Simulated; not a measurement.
The numbers below are computed, except where a source is named.
The thorium ion Th46+, 44 electrons, occupied as [Kr] 4d8 (the NIST ground configuration). Code: a radial shooting solver on a logarithmic mesh with Libxc functionals. Model: non-relativistic Kohn-Sham, LB94 model potential, spin-polarised, spherical densities, point nucleus; open shells are filled with parallel spins first (spin-orbit coupling, left out, can overturn this in heavy ions); relativity is left out, which matters for an element this heavy.

Radial electron density D(r) = 4 pi r^2 rho(r):

r (bohr)  D(r) (e/bohr)    spin D(r)
0.002272          22.68   -0.0000309
0.002582          27.71   -0.0000376
0.002935          33.59   -0.0000453
0.003336          40.39   -0.0000537
0.003791          48.08   -0.0000624
0.004343          57.18   -0.0000709
0.004936          66.45   -0.0000758
0.00561           76.15   -0.0000731
0.006377          85.90   -0.0000542
0.007247          95.21  -0.00000159
0.008237          103.5     0.000118
0.009362          110.2     0.000372
0.01064           114.7     0.000885
0.01209           116.8      0.00190
0.01374           116.5      0.00387
0.01562           114.2      0.00762
0.01775           111.1       0.0146
0.02018           108.8       0.0275
0.02293           109.0       0.0507
0.02607           113.1       0.0910
0.02963           121.9        0.160
0.03367           134.4        0.271
0.03827           148.4        0.447
0.04349           160.3        0.709
0.04943           166.6         1.08
0.05618           165.4         1.55
0.06386           157.7         2.11
0.07258           147.6         2.68
0.08249           140.9         3.11
0.09375           141.2         3.23
0.1066            147.5         2.89
0.1211            153.1         2.08
0.1376            149.3        0.998
0.1564            131.8        0.139
0.1778            104.6        0.106
0.2021            79.07         1.30
0.2297            65.59         3.56
0.2631            65.76         6.22
0.2991            70.29         7.82
0.3399            67.92         7.81
0.3863            54.76         6.30
0.4391            35.63         4.09
0.499             18.32         2.12
0.5672            7.291        0.862
0.6446            2.190        0.267
0.7326           0.4820       0.0610
0.8327          0.07502      0.00995
0.9464         0.007929      0.00111
1.076         0.0005428    0.0000805

D(r) has 4 maxima, at r = 0.0126, 0.0515, 0.124, 0.311 bohr, and minima at 0.0213, 0.0872, 0.245 bohr, inside which lie 1.90, 11.58, 29.38 electrons.

The run behind this took 0.15 s on one thread (processor not recorded).
